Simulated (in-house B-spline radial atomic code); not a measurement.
Ionisation energies with and without relativity, with size and susceptibility from the Dirac run. Dirac energy differences include first-order Breit, QED and recoil terms. NIST's values go from ground level to ground level; the uncertainty of those that are theory runs from under 0.1 % in few-electron ions to several per cent in heavy many-electron ones. Computed with an all-electron radial atomic-structure program (B-spline basis): non-relativistic Hartree-Fock and Dirac-Hartree-Fock, averages of the configuration (point nuclei without relativity, finite nuclei with it).

```tsv
ion	configuration	configuration after	ionisation non-relativistic (eV)	ionisation Dirac Breit and QED (eV)	tabulated value (eV)	tabulated kind	radius at density 0.001 (bohr)	diamagnetic susceptibility (10⁻⁶ cm³/mol)
Li	[He] 2s1	1s2	5.342	5.342	5.391715	measured	4.169	-14.754
N	[He] 2s2 2p3	[He] 2s2 2p2	12.210	12.203	14.53413	measured	3.403	-9.9121
Ga	[Ar] 3d10 4s2 4p1	[Ar] 3d10 4s2	5.477	5.444	5.999302	measured	4.502	-32.111
Se	[Ar] 3d10 4s2 4p4	[Ar] 3d10 4s2 4p3	9.940	9.906	9.752368	measured	4.283	-32.466
Pd	[Kr] 4d10	[Kr] 4d9	6.669	6.453	8.336839	measured	3.962	-34.041
Hf	[Xe] 4f14 5d2 6s2	[Xe] 4f14 5d1 6s2	?	?	?	measured	?	?
W	[Xe] 4f14 5d4 6s2	[Xe] 4f14 5d4 6s1	5.942	6.895	7.86403	measured	4.863	-56.52
Cm	[Rn] 5f7 6d1 7s2	[Rn] 5f7 7s2	?	?	?	measured	?	?
Bk	[Rn] 5f9 7s2	[Rn] 5f9 7s1	4.315	5.127	6.19785	measured	5.225	-77.085
```

**Question.** Fill in the row of Hf.

**Answer.** ionisation non-relativistic (eV): 6.855; ionisation Dirac Breit and QED (eV): 5.444; tabulated value (eV): 6.82507; radius at density 0.001 (bohr): 5.066; diamagnetic susceptibility (10⁻⁶ cm³/mol): -59.344.

**Question.** Fill in the row of Cm.

**Answer.** ionisation non-relativistic (eV): 6.504; ionisation Dirac Breit and QED (eV): 4.343; tabulated value (eV): 5.992241; radius at density 0.001 (bohr): 5.314; diamagnetic susceptibility (10⁻⁶ cm³/mol): -80.238.

Run times: 36 timed runs behind this needed 0.02 to 2.9 s of wall time each (median 0.25 s), on one thread (processor not recorded).
